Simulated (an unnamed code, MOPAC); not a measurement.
(HGeO1.5)8 cube, neutral singlet in the gas phase. The geometry has Oh symmetry (within 0.05 Å) and had no frequency check at the DFT level, so a distortion to lower symmetry isn't ruled out.

Cartesian coordinates (Å):
```xyz
28

Ge     2.3924     0.0000     1.6917
Ge     0.0000     2.3924     1.6917
Ge    -2.3924     0.0000     1.6917
Ge     0.0000    -2.3924     1.6917
Ge     2.3924     0.0000    -1.6917
Ge     0.0000     2.3924    -1.6917
Ge    -2.3924     0.0000    -1.6917
Ge     0.0000    -2.3924    -1.6917
O      1.4641     1.4641     2.0705
O      1.4641    -1.4641     2.0705
O      2.9282     0.0000     0.0000
O     -1.4641     1.4641     2.0705
O      0.0000     2.9282     0.0000
O     -1.4641    -1.4641     2.0705
O     -2.9282     0.0000     0.0000
O      0.0000    -2.9282     0.0000
O      1.4641     1.4641    -2.0705
O      1.4641    -1.4641    -2.0705
O     -1.4641     1.4641    -2.0705
O     -1.4641    -1.4641    -2.0705
H      3.6444     0.0000     2.5770
H      0.0000     3.6444     2.5770
H     -3.6444     0.0000     2.5770
H      0.0000    -3.6444     2.5770
H      3.6444     0.0000    -2.5770
H      0.0000     3.6444    -2.5770
H     -3.6444     0.0000    -2.5770
H      0.0000    -3.6444    -2.5770
```
Charge 0, spin multiplicity 1.

All levels are single points at this geometry (PBE-D3(BJ)/def2-SVP); Pople sets use spherical d functions. Orbital energies aren't observables, and empty levels follow the basis.

PM7 in MOPAC gives HOMO (eV) = -8.47.

Task: Estimate the HOMO (eV) from each of these levels: PBE-D3(BJ)/def2-SVP in the unnamed code; PBE0-D3(BJ)/def2-SVP in the unnamed code; AM1 in MOPAC; PM3 in MOPAC; PM6 in MOPAC.

Result: 
```
level                           HOMO (eV)
------------------------------  ---------
PBE-D3(BJ)/def2-SVP in unnamed      -6.95
PBE0-D3(BJ)/def2-SVP in unnamed     -8.73
AM1 in MOPAC                       -11.31
PM3 in MOPAC                        -9.03
PM6 in MOPAC                       -10.43
```
